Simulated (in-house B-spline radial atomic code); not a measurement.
At⁷⁺. Computed with a B-spline radial atomic code. Model: all-electron spherical atom, spin shells full or empty, radial basis limit, no spin-orbit coupling, Breit or QED, empty-state partial waves extrapolated as (l+1/2)^-4, RPA, G0W0 and static COHSEX of the highest shell as one setting changes (uncorrelated shells keep exact exchange).

Without the two-electron picture change, core correlation of heavy ions comes too large.

Given: element At; charge 7; filled core Xe; hamiltonian one-electron scalar X2C; mean-field start PBE; highest l of empty states 9; nuclear rms radius 5.5391 fm; highest mean-field shell 5d.

Shell: 4f 7 7, 5d 5 5 (electrons up and down).

| lowest nl shells left uncorrelated | RPA correlation energy (hartree) | G0W0 level (eV) | G0W0 minus most complete (meV) | COHSEX level (eV) | linearised minus solved G0W0 (meV) |
| --- | --- | --- | --- | --- | --- |
| 0 | -7.1429 | -133.6 | 0 | -137.15 | -20.1 |
| 1 | -6.885 | -133.6 | 0.1 | -137.15 | -20.1 |
| 2 | -6.666 | -133.6 | 1.1 | -137.15 | -20.1 |
| 3 | -6.0343 | -133.59 | 3 | -137.16 | -20.1 |
| 4 | -5.8312 | -133.59 | 4.5 | -137.15 | -20.1 |
| 5 | ? | ? | ? | ? | ? |
| 6 | -4.1529 | -133.57 | 23.8 | -137.12 | -20 |
| 7 | -3.9612 | -133.58 | 21.4 | -137.12 | -20 |
| 8 | -3.3879 | -133.59 | 10.6 | -137.11 | -20.1 |
| 9 | -2.4179 | -133.7 | -101.9 | -137.29 | -20.5 |
| 10 | -1.0426 | -133.43 | 170.5 | -136.68 | -19.5 |
| 11 | ? | ? | ? | ? | ? |
| 12 | -0.51395 | -134 | -405.6 | -137.18 | -21.3 |

Question: What follows for lowest nl shells left uncorrelated = 11?

Answer: RPA correlation energy -0.9063 hartree; G0W0 level -133.45 eV; G0W0 minus most complete 142.7 meV; COHSEX level -136.68 eV; linearised minus solved G0W0 -19.7 meV.

Question: What follows for lowest nl shells left uncorrelated = 5?

Answer: RPA correlation energy -5.2019 hartree; G0W0 level -133.59 eV; G0W0 minus most complete 9.1 meV; COHSEX level -137.15 eV; linearised minus solved G0W0 -20.1 meV.

Run times: 13 timed runs behind this took 1.6 to 7.5 s of wall time each (median 4.5 s), on one thread of Arm Neoverse N1. The hosts were shared, so the times are rough.
